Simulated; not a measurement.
Minus the highest occupied eigenvalue as an estimate of the ionisation energy, Cf to Cf19+. The LB94 potential has the -1/r tail that LDA and GGA lack but no energy functional. All-electron calculation, scalar-relativistic Kohn-Sham, LB94 model potential, spin-polarised, spherical densities, finite nucleus; open shells are filled with parallel spins first (spin-orbit coupling, left out, can overturn this in heavy ions); Fermi nuclear charge, rms radius 5.84 fm (estimated from 0.836 A^(1/3) + 0.57 fm). Program: a radial shooting solver on a logarithmic mesh with Libxc functionals.

species       configuration     HOMO  -e(HOMO) (eV)  <r> (bohr)  IE, NIST (eV)       kind
Cf            [Rn] 5f10 7s2  7s down          7.203        3.68          6.282       exp.
Cf+           [Rn] 5f10 7s1    7s up         14.043        3.33           12.0  semi-emp.
Cf2+              [Rn] 5f10  5f down         25.148        1.17           22.4  semi-emp.
Cf3+               [Rn] 5f9  5f down         40.058        1.11           37.7  semi-emp.
Cf4+               [Rn] 5f8  5f down         56.363        1.07             52     theory
Cf5+               [Rn] 5f7    5f up         76.684        1.04             75     theory
Cf6+               [Rn] 5f6    5f up         95.386        1.01             91     theory
Cf7+               [Rn] 5f5    5f up         115.03       0.982            113     theory
Cf8+               [Rn] 5f4    5f up         135.56       0.958            133     theory
Cf9+           [Hg] 5f7 6p2    5f up         144.04       0.987            152     theory
Cf10+          [Hg] 5f6 6p2    5f up         165.29       0.963            178     theory
Cf11+          [Hg] 5f5 6p2    5f up         187.33       0.942            201     theory
Cf12+          [Hg] 5f4 6p2    6p up         207.77        1.32            225     theory
Cf13+          [Hg] 5f3 6p2    6p up         227.14        1.29            247     theory
Cf14+          [Hg] 5f3 6p1    6p up         245.29        1.28            265     theory
Cf15+              [Hg] 5f3    5f up         274.99       0.887            286     theory
Cf16+              [Hg] 5f2    5f up         300.24       0.870            310     theory
Cf17+              [Hg] 5f1    5f up         326.16       0.854            334     theory
Cf18+                  [Hg]       6s         380.86        1.07            368     theory
Cf19+    [Xe] 4f14 5d10 6s1    6s up         403.00        1.06            390     theory

Reference values: NIST Atomic Spectra Database (exp. = measured, semi-emp. = semi-empirical, theory = theoretical value adopted there). Open shells are spherical and high-spin; term and fine-structure splittings are not resolved. Spin-orbit splitting is averaged out at the scalar-relativistic level.

Timing: 20 timed runs behind this took 0.35 to 5.7 s of wall time each (median 0.41 s), on one thread (processor not recorded).
